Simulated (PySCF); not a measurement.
**Structure from NMR data**

An unknown has the formula C$_{6}$H$_{9}$NOSi. Its calculated NMR data are:

¹H NMR (500 MHz, computed): δ 8.12 (d, 1H), 7.12 (m, 1H), 6.09 (m, 1H), 6.06 (br, 1H), 4.81 (m, 2H), 4.69 (m, 1H), 3.96 (m, 2H).

¹³C{¹H} NMR (computed): δ 159.0 (CH), 156.4 (C), 153.8 (CH), 122.2 (CH), 95.1 (CH), 38.4 (CH2).

[PySCF 2.14: PBE0/pcSseg-1 with gauge-including orbitals; geometry from GFN2-xTB; no solvent model; relativity neglected; one conformer; fast rotation and ring inversion assumed for equivalent nuclei]

Chemical shifts δ = σref − σ; ¹H and ¹³C against TMS, all at this level.

Choose the structure that fits.
A. O=CNC1=C[SiH2]C=CC1
B. C=Nc1ccc([SiH2]C)o1
C. C=C(C#N)C[SiH2]C(C)=O

Answers

A. 

Rings plus π bonds: 4 (1 ring in the answer). 6 carbon signals for 6 carbons: no two carbons are equivalent. Carbon types of the structure: 1 × C, 4 × CH, 1 × CH2, leaving 3 H on heteroatoms. δC 159.0: amide carbonyl carbon; it is a carbonyl in resonance with an O or N lone pair, the region of acids, esters and amides. δC 156.4: alkene carbon bearing nitrogen; an sp2 carbon further deshielded by the attached heteroatom. δC 153.8, 122.2: alkene CH; as expected for a trigonal carbon in a double bond. δC 95.1: β carbon of an enol-ether or enamine type C=C; the O or N lone pair pushes π density onto this β carbon and shields it. δC 38.4: allylic sp3 CH2; a saturated carbon with 2 carbon neighbours and no heteroatom attached.

The others: C=Nc1ccc([SiH2]C)o1 has carbons computed at 168.2, 155.0, 148.1, 130.3, 120.4, -9.6, with a different DEPT pattern; C=C(C#N)C[SiH2]C(C)=O would give 5 signals for carbon-bound and other non-exchanging H, not 6.

Exchangeable OH/NH protons stand at their gas-phase positions; hydrogen bonding in a real sample shifts them, mostly to higher δ. Amide-type NH protons are broadened by 14N but still split neighbouring CH signals. Shifts are as computed. Against solution values, carbons near 30 ppm lie about +3 ppm off and those near 130 ppm about +5 ppm. Of 1211 compounds with measured shifts, 218 miss one by over three times the rms of a fit or turn the order of signals round; such compounds aren't used in these exercises. Hydrogen bonding in solution deshields acid and N–H amide carbonyl carbons by as much as 10 ppm beyond these values. Multiplicities follow the n + 1 count of equivalent neighbours, as no J values were calculated; m marks all less simple cases, F and P coupling included.

Time and hardware: 3 timed runs behind this (PBE0/pcSseg-1 NMR shielding; inputs of 18 atoms) took 45 to 86 s of wall time each, on one thread of Arm Neoverse N1 or Arm Neoverse V2. The hosts were shared with other jobs.
